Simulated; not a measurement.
Reactions of B₂FH₅Si, SMILES `B[SiH](B)F`.

Calculated with an electronic-structure code (gas phase, PBE0-D4/def2-TZVP geometries, no zero-point term in ΔE). CCSD(T)/CBS adds triple-zeta CCSD(T) − MP2 to the extrapolated MP2 energy (def2 sets, frozen cores). This one scheme is used for every species. Functionals use def2-TZVPP. def2 core potentials past Kr. For I outer-core shells are correlated without core-valence functions, which leaves a few kJ/mol of doubt a bond. Each species was taken in one conformer, which may not be the lowest. Close contacts that the SMILES don't draw, and that count in the energies: I···B 2.62 Å in `B[SiH](F)I`.

```
                                                    reaction  PBE0-D4 (kcal/mol)  CCSD/CBS(def2) (kcal/mol)  PBE-D4 (kcal/mol)  CCSD(T)/CBS(def2) (kcal/mol)
                      `B[SiH](B)F` + HI → `B[SiH](F)I` + BH₃               -28.0                      -26.4              -28.2                         -28.1
          `B[SiH](B)F` + `OC(F)Cl` → `BOC(F)Cl` + `B[SiH2]F`               -31.7                      -34.6              -30.5                         -34.5
`B[SiH](B)F` + `C=C([SiH3])S` → `BSC(=C)[SiH3]` + `B[SiH2]F`               -29.6                      -29.6              -29.1                         -30.5
          `B[SiH](B)F` + `N[SiH3]` → `BN[SiH3]` + `B[SiH2]F`               -36.7                      -38.1              -35.9                         -38.3
```

Largest T1 diagnostic: 0.014, for `BSC(=C)[SiH3]`.

Wall-clock times of runs on species here (2 to 12 atoms): PBE-D4/def2-TZVPP single point (11 runs), 0.4 to 15 s each; PBE0-D4/def2-TZVPP single point (11 runs), 0.35 to 19 s each; CCSD(T)/def2-TZVPP single point (11 runs), 0.8 s to 3.9 min each; PBE0-D4/def2-TZVP vibrational analysis (10 runs), 3.5 s to 7 min each. They ran on 2 to 4 threads of various Arm Neoverse and Intel Xeon processors (where recorded). Some hosts were shared with other jobs. The program was a development build.
